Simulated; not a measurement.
Results of a calculation; reference values are marked as such.
All-electron atom: Rn+ in [Xe] 4f14 5d9 6s2 6p6 (not the ground configuration). Code: a radial shooting solver on a logarithmic mesh with Libxc functionals. Model: scalar-relativistic Kohn-Sham, PBE, spin-polarised, spherical densities, finite nucleus; open shells are filled with parallel spins first (spin-orbit coupling, left out, can overturn this in heavy ions); Fermi nuclear charge, rms radius 5.6915 fm.

Unscreened Slater integrals over Kohn-Sham orbitals (cm^-1). They are taken over the spin-up orbitals.

\begin{tabular}{lr}
integral & value \\ \hline
F0(6p,6p) & 87400 \\
F2(6p,6p) & 47486 \\
F0(6p,6s) & 96401 \\
G1(6p,6s) & 59582 \\
F0(6p,5d) & 107560 \\
F2(6p,5d) & 34519 \\
G1(6p,5d) & 11263 \\
G3(6p,5d) & 10246 \\
F0(6s,6s) & 110220 \\
F0(6s,5d) & 130300 \\
G2(6s,5d) & 24170 \\
F0(5d,5d) & 186730 \\
F2(5d,5d) & 98854 \\
F4(5d,5d) & 66858 \\
\end{tabular}

Derived for the open shells (J is the average intra-shell exchange parameter used in DFT+U). 5d: Racah B = F2/49 - 5 F4/441 = 1259 cm^-1, C = 35 F4/441 = 5306 cm^-1, C/B = 4.21, F4/F2 = 0.676, J = (F2 + F4)/14 = 11840 cm^-1.

Time and hardware: the calculation behind this took 0.22 s of wall time on one thread (processor not recorded).
